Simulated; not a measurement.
Z-matrix (Å, degrees):
```
B
N 1 1.4597
B 2 1.3389 1 74.43
H 1 1.1856 2 124.75 3 -180.00
B 3 1.5787 2 120.71 1 0.00
H 5 1.1737 3 153.77 2 -180.00
```
Charge +1, spin multiplicity 2.

Computed with frozen-core CCSD(T)/cc-pVTZ // B3LYP-D3(BJ)/def2-TZVP run with an electronic-structure code. The geometry is that of the parent before the electron was removed.

```yaml
HF energy: -129.29448 Ha
MP2 correlation energy: -0.43348 Ha
```

Task: Estimate the CCSD correlation energy, the (T) correction, the total energy and the T1 diagnostic.

Result: 
```json
{
  "CCSD correlation energy": "-0.46484 Ha",
  "(T) correction": "-0.02762 Ha",
  "CCSD(T) total energy": "-129.78694 Ha",
  "T1 diagnostic": "0.056"
}
```
